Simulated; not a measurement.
## Nudged elastic band run: BF$_{2}$H$_{3}$OS

Input file:

```yaml
crystal:
  periodic: [false, false, false]
  atoms:
    - { symbol: B, position_ang: [-0.018137, -0.426258, 0.239974] }
    - { symbol: O, position_ang: [-0.594562, -1.077189, 1.249218] }
    - { symbol: H, position_ang: [-1.534028, -1.152538, 1.185259] }
    - { symbol: F, position_ang: [1.278803, -0.249233, 0.232614] }
    - { symbol: F, position_ang: [-0.705542, -0.002438, -0.798207] }
    - { symbol: S, position_ang: [-0.112696, 2.672001, 1.665816] }
    - { symbol: H, position_ang: [0.702928, 3.050844, 0.679435] }
    - { symbol: H, position_ang: [0.875534, 2.213109, 2.436592] }
basis:
  gaussian: { orbitals: def2-SVP }
hamiltonian:
  xc: hf
neb:
  order_check: false
  images: 1
  f_tol: 0.05
  max_iterations: 60
  climbing: true
  final_atoms:
    - { symbol: B, position_ang: [0.1415515, 0.77095446, -0.11042563] }
    - { symbol: O, position_ang: [-0.34818314, -0.32592231, 2.06555105] }
    - { symbol: H, position_ang: [-0.85379163, -1.11842028, 1.95964563] }
    - { symbol: F, position_ang: [1.26449364, 0.11036132, -0.22310627] }
    - { symbol: F, position_ang: [-0.95450327, 0.2351083, -0.59303232] }
    - { symbol: S, position_ang: [0.10324828, 2.51493932, 0.42201249] }
    - { symbol: H, position_ang: [1.39603967, 2.6053412, 0.73797849] }
    - { symbol: H, position_ang: [-0.85655504, 0.23593599, 2.63207756] }
  initial_path:
    images:
      - { positions_ang: [[-0.018137, -0.426258, 0.239974], [-0.594562, -1.077189, 1.249218], [-1.534028, -1.152538, 1.185259], [1.278803, -0.249233, 0.232614], [-0.705542, -0.002438, -0.798207], [-0.112696, 2.672001, 1.665816], [0.702928, 3.050844, 0.679435], [0.875534, 2.213109, 2.436592]] }
      - { positions_ang: [[0.22400484, -0.0513173, 0.07485814], [-0.27668343, 0.05563976, 1.75874396], [-1.25316289, -0.19028116, 1.83635443], [1.50699933, -0.10957192, -0.2297878], [-0.68347346, -0.07328047, -0.88341028], [0.18922854, 2.06099329, 0.65216414], [0.3541091, 2.16937897, 2.03812103], [-0.16872204, 1.16673682, 1.64365737]] }
      - { positions_ang: [[0.1415515, 0.77095446, -0.11042563], [-0.34818314, -0.32592231, 2.06555105], [-0.85379163, -1.11842028, 1.95964563], [1.26449364, 0.11036132, -0.22310627], [-0.95450327, 0.2351083, -0.59303232], [0.10324828, 2.51493932, 0.42201249], [1.39603967, 2.6053412, 0.73797849], [-0.85655504, 0.23593599, 2.63207756]] }
```

Launched with:

```bash
$ dft run input.yaml --threads 1 --pin off --max-ram 2048MiB --backend cpu --events-out ev --progress --plain --runs-dir out
```

Output, in part (warnings, iteration lines, the closing report on the highest movable image, with atoms numbered from 0):

```
NEB end point (image 0): max|allowed force component| = 1.577e-2 eV/Å (the criterion of neb.relax_end_points is 1.000e-2)
NEB end point (image 2): max|allowed force component| = 2.837e-2 eV/Å (the criterion of neb.relax_end_points is 1.000e-2)
NEB iter   1: max|band force component| = 7.655e0 eV/Å  barrier→ = 6.0370 eV  barrier← = 5.1347 eV  Δτ_max = 0.1859 Å  (107 SCF iters)
NEB iter   2: max|band force component| = 3.404e0 eV/Å  barrier→ = 3.8999 eV  barrier← = 2.9976 eV  Δτ_max = 0.2000 Å  (41 SCF iters)
NEB iter   3: max|band force component| = 5.174e0 eV/Å  barrier→ = 3.9201 eV  barrier← = 3.0179 eV  Δτ_max = 0.0954 Å  (42 SCF iters)
NEB iter   4: max|band force component| = 1.661e0 eV/Å  barrier→ = 3.3815 eV  barrier← = 2.4793 eV  Δτ_max = 0.1992 Å  (37 SCF iters)
NEB iter   5: max|band force component| = 1.007e0 eV/Å  barrier→ = 2.8888 eV  barrier← = 1.9866 eV  Δτ_max = 0.1873 Å  (37 SCF iters)
NEB iter   6: max|band force component| = 1.827e0 eV/Å  barrier→ = 2.3347 eV  barrier← = 1.4325 eV  Δτ_max = 0.1011 Å  (36 SCF iters)
NEB iter   7: max|band force component| = 2.250e0 eV/Å  barrier→ = 1.9706 eV  barrier← = 1.0684 eV  Δτ_max = 0.0495 Å  (36 SCF iters)
NEB iter   8: max|band force component| = 2.024e0 eV/Å  barrier→ = 1.7381 eV  barrier← = 0.8359 eV  Δτ_max = 0.0501 Å  (37 SCF iters)
NEB iter   9: max|band force component| = 1.398e0 eV/Å  barrier→ = 1.5020 eV  barrier← = 0.5998 eV  Δτ_max = 0.0499 Å  (37 SCF iters)
NEB iter  10: max|band force component| = 1.167e0 eV/Å  barrier→ = 1.3009 eV  barrier← = 0.3987 eV  Δτ_max = 0.0993 Å  (37 SCF iters)
NEB iter  11: max|band force component| = 1.126e0 eV/Å  barrier→ = 1.1329 eV  barrier← = 0.2307 eV  Δτ_max = 0.1984 Å  (36 SCF iters)
NEB iter  12: max|band force component| = 1.277e0 eV/Å  barrier→ = 0.9061 eV  barrier← = 0.0038 eV  Δτ_max = 0.1940 Å  (37 SCF iters)
NEB iter  13: max|band force component| = 9.752e-1 eV/Å  barrier→ = 0.9022 eV  barrier← = 0.0000 eV  Δτ_max = 0.1954 Å  (37 SCF iters)
NEB iter  14: max|band force component| = 7.784e-1 eV/Å  barrier→ = 0.9022 eV  barrier← = 0.0000 eV  Δτ_max = 0.1963 Å  (37 SCF iters)
NEB iter  15: max|band force component| = 6.658e-1 eV/Å  barrier→ = 0.9022 eV  barrier← = 0.0000 eV  Δτ_max = 0.1987 Å  (37 SCF iters)
NEB iter  16: max|band force component| = 7.403e-1 eV/Å  barrier→ = 0.9022 eV  barrier← = 0.0000 eV  Δτ_max = 0.1006 Å  (37 SCF iters)
NEB iter  17: max|band force component| = 8.852e-1 eV/Å  barrier→ = 0.9022 eV  barrier← = 0.0000 eV  Δτ_max = 0.0503 Å  (38 SCF iters)
NEB iter  18: max|band force component| = 7.849e-1 eV/Å  barrier→ = 0.9022 eV  barrier← = 0.0000 eV  Δτ_max = 0.0502 Å  (36 SCF iters)
NEB iter  19: max|band force component| = 7.663e-1 eV/Å  barrier→ = 0.3096 eV  barrier← = -0.5926 eV  CI = image 1  Δτ_max = 0.0500 Å  (36 SCF iters)
NEB iter  20: max|band force component| = 7.766e-1 eV/Å  barrier→ = 0.3347 eV  barrier← = -0.5675 eV  CI = image 1  Δτ_max = 0.0994 Å  (37 SCF iters)
NEB iter  21: max|band force component| = 8.838e-1 eV/Å  barrier→ = 0.4219 eV  barrier← = -0.4804 eV  CI = image 1  Δτ_max = 0.2000 Å  (35 SCF iters)
NEB iter  22: max|band force component| = 1.378e0 eV/Å  barrier→ = 0.5987 eV  barrier← = -0.3035 eV  CI = image 1  Δτ_max = 0.2000 Å  (36 SCF iters)
NEB iter  23: max|band force component| = 2.008e0 eV/Å  barrier→ = 1.1136 eV  barrier← = 0.2114 eV  CI = image 1  Δτ_max = 0.1974 Å  (37 SCF iters)
NEB iter  24: max|band force component| = 2.275e0 eV/Å  barrier→ = 1.6212 eV  barrier← = 0.7190 eV  CI = image 1  Δτ_max = 0.1970 Å  (40 SCF iters)
NEB iter  25: max|band force component| = 1.894e0 eV/Å  barrier→ = 2.0517 eV  barrier← = 1.1495 eV  CI = image 1  Δτ_max = 0.1983 Å  (36 SCF iters)
NEB iter  26: max|band force component| = 2.042e0 eV/Å  barrier→ = 2.4532 eV  barrier← = 1.5510 eV  CI = image 1  Δτ_max = 0.1982 Å  (43 SCF iters)
NEB iter  27: max|band force component| = 2.034e0 eV/Å  barrier→ = 2.2305 eV  barrier← = 1.3282 eV  CI = image 1  Δτ_max = 0.1006 Å  (43 SCF iters)
NEB iter  28: max|band force component| = 1.394e0 eV/Å  barrier→ = 2.1833 eV  barrier← = 1.2811 eV  CI = image 1  Δτ_max = 0.1694 Å  (37 SCF iters)
NEB iter  29: max|band force component| = 8.014e-1 eV/Å  barrier→ = 2.1165 eV  barrier← = 1.2143 eV  CI = image 1  Δτ_max = 0.0167 Å  (37 SCF iters)
NEB iter  30: max|band force component| = 7.836e-1 eV/Å  barrier→ = 2.1120 eV  barrier← = 1.2097 eV  CI = image 1  Δτ_max = 0.0097 Å  (38 SCF iters)
NEB iter  31: max|band force component| = 7.185e-1 eV/Å  barrier→ = 2.1050 eV  barrier← = 1.2028 eV  CI = image 1  Δτ_max = 0.0092 Å  (38 SCF iters)
NEB iter  32: max|band force component| = 6.414e-1 eV/Å  barrier→ = 2.0988 eV  barrier← = 1.1965 eV  CI = image 1  Δτ_max = 0.0225 Å  (38 SCF iters)
NEB iter  33: max|band force component| = 4.714e-1 eV/Å  barrier→ = 2.0908 eV  barrier← = 1.1885 eV  CI = image 1  Δτ_max = 0.0302 Å  (38 SCF iters)
NEB iter  34: max|band force component| = 2.797e-1 eV/Å  barrier→ = 2.0870 eV  barrier← = 1.1848 eV  CI = image 1  Δτ_max = 0.0182 Å  (37 SCF iters)
NEB iter  35: max|band force component| = 2.027e-1 eV/Å  barrier→ = 2.0831 eV  barrier← = 1.1809 eV  CI = image 1  Δτ_max = 0.0145 Å  (38 SCF iters)
NEB iter  36: max|band force component| = 1.087e-1 eV/Å  barrier→ = 2.0811 eV  barrier← = 1.1789 eV  CI = image 1  Δτ_max = 0.0095 Å  (38 SCF iters)
NEB iter  37: max|band force component| = 4.907e-2 eV/Å  barrier→ = 2.0806 eV  barrier← = 1.1784 eV  CI = image 1  Δτ_max = 0.0000 Å  (98 SCF iters)
Total energy: -18978.74945811 eV, -697.4561783271 hartree
Atom 0 at     0.193815     0.245373     0.288554 Å, force     0.040371     0.032172     0.006160 eV/Å
Atom 1 at    -0.405568    -0.194705     1.579816 Å, force    -0.049553    -0.038514    -0.008050 eV/Å
Atom 2 at    -1.152311    -0.777770     1.491355 Å, force     0.033825     0.032055     0.023573 eV/Å
Atom 3 at     1.489325    -0.006204     0.178371 Å, force     0.019698     0.006974     0.012916 eV/Å
Atom 4 at    -0.587406    -0.037522    -0.750790 Å, force    -0.045811    -0.012130    -0.044600 eV/Å
Atom 5 at    -0.123686     2.294850     0.872943 Å, force     0.001450    -0.041970     0.005892 eV/Å
Atom 6 at     1.053939     2.490666     1.473089 Å, force     0.000735     0.002444     0.001947 eV/Å
Atom 7 at    -0.575808     1.013609     1.757364 Å, force    -0.000715     0.018970     0.002161 eV/Å
Dipole moment:    -0.334568    -0.136952     0.518930 e Å
```

The forces met the threshold. Neighbouring images differ by up to 2.1 eV, so the band resolves the path poorly. Another band between the same ends (5 images) ends at a top of the same energy, where a vibrational analysis finds 1 clearly imaginary mode. So few images can step over the top or miss a turn of the path. The orbitals stay closed-shell, which can raise the energy where a bond breaks towards radicals; this wasn't checked here.

Final band (atoms are numbered from 1 in the order of the input):

| image | path coordinate (Å) | energy (eV) | B1–O2 (Å) | S6–H8 (Å) | B1–S6 (Å) |
| --- | --- | --- | --- | --- | --- |
| 0 | 0.00 | 0.00 | 1.33 | 1.33 | 3.41 |
| 1 | 2.72 | 2.08 | 1.49 | 1.62 | 2.15 |
| 2 | 4.42 | 0.90 | 2.49 | 3.32 | 1.82 |

Time of the run: 46 s on 1 thread of Arm Neoverse V2, with other jobs on the host, peak memory 0.16 GiB.
